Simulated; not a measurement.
Results of a calculation; reference values are marked as such.
All-electron atom: Ba in [Kr] 4d10 5s2 5p5.5 6s2 6p0.5 (fractional occupations, a model configuration).

Level of theory: Dirac Kohn-Sham, Wu-Cohen GGA, spin-unpolarised, spherical densities, point nucleus; open shells are shared between the two j in proportion to 2j + 1 (a radial shooting solver on a logarithmic mesh with Libxc functionals).

Energy parts (hartree):
total: -8138.1490
kinetic: 8688.0358
electron-nucleus: -19787.8776
Hartree: 3158.9155
exchange-correlation: -197.2227

Orbitals (lengths in bohr, moments of r in powers of bohr):
orbital	occ.	eigenvalue (hartree)	<r^2>
1s1/2	2	-1368.128	0.0008886
2s1/2	2	-216.2564	0.01415
2p1/2	2	-203.7429	0.01041
2p3/2	4	-189.7123	0.01168
3s1/2	2	-45.73296	0.09738
3p1/2	2	-40.47731	0.09216
3p3/2	4	-37.76603	0.09990
3d3/2	4	-28.53349	0.08264
3d5/2	6	-27.95550	0.08485
4s1/2	2	-9.05728	0.5127
4p1/2	2	-7.14668	0.5526
4p3/2	4	-6.58003	0.5966
4d3/2	4	-3.45798	0.7335
4d5/2	6	-3.36167	0.7519
5s1/2	2	-1.32981	2.968
5p1/2	1.83333	-0.82688	3.819
5p3/2	3.66667	-0.74729	4.168
5d3/2	0	-0.12725	11.65
5d5/2	0	-0.12145	12.13
6s1/2	2	-0.14810	22.68
6p1/2	0.166667	-0.06719	36.71
6p3/2	0.333333	-0.06057	39.91

The highest occupied level is 6p3/2 at -1.648 eV. The configuration is held as typed, so some empty levels lie below it. Summed over all electrons, <r^2> = 106.7 bohr^2, which gives a Langevin (diamagnetic) susceptibility term of -84.5 x 10^-6 cm^3/mol. The density falls to 0.001 e/bohr^3 at r = 5.72 bohr.

Time and hardware: the calculation behind this took 0.17 s (wall time) on one thread (processor not recorded).
